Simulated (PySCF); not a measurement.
C₄H₉NO₂.
SMILES: `CC(C)(C)[N+](=O)[O-]`

Torsions of this conformer, `[CH3:1][C:2]([CH3:3])([CH3:4])[N+:5](=[O:6])[O-:7]`: C1–C2–N5–O6 120°.

The closed-shell ground state was solved at several levels (PySCF, density fitting, gas phase, non-relativistic). Geometry: PBE0-D3(BJ)/def2-SVP; no solvent, vibrations or thermal averaging.

```csv
level,basis functions,HOMO (eV),LUMO (eV),gap (eV),dipole (D)
wB97X-D/pcSseg-1,164,-10.42,0.32,10.74,3.89
mPW1PW91/pcSseg-1,164,-8.50,-1.56,6.94,3.83
B97-D/pcSseg-1,164,-6.64,-2.58,4.06,3.57
BP86/pcSseg-1,164,-6.72,-2.71,4.01,3.56
LC-wPBE/pcSseg-1,164,-11.27,0.96,12.23,3.91
```

Estimate the row for OPBE/pcSseg-1, a basis of 164 functions; the other rows only guide the guess.

HOMO -6.52 eV, LUMO -2.45 eV, gap 4.07 eV, dipole 3.50 D.

Over all these levels, which gives the widest orbital gap and which the narrowest?

LC-wPBE/pcSseg-1 (range-separated hybrid) has the widest, 12.23 eV, and BP86/pcSseg-1 (GGA) the narrowest, 4.01 eV. From the narrowest to the widest the HOMO moves by -4.55 eV and the LUMO by +3.67 eV.

How far do the dipole and the HOMO energy spread over the levels?

The dipole runs from 3.50 to 3.91 D (mean 3.71 D) and the HOMO from -11.27 to -6.52 eV.

Wall times with 16 atoms in the input: mPW1PW91/pcSseg-1 NMR shielding, 12 s; wB97X-D/pcSseg-1 NMR shielding, 15 s; BP86/pcSseg-1 NMR shielding, 19 s; B97-D/pcSseg-1 NMR shielding, 19 s; OPBE/pcSseg-1 NMR shielding, 20 s; LC-wPBE/pcSseg-1 NMR shielding, 23 s. They ran on one thread of Intel Xeon 6975P-C. This isn't a like-for-like benchmark. The hosts were shared with other jobs, which can slow a run.
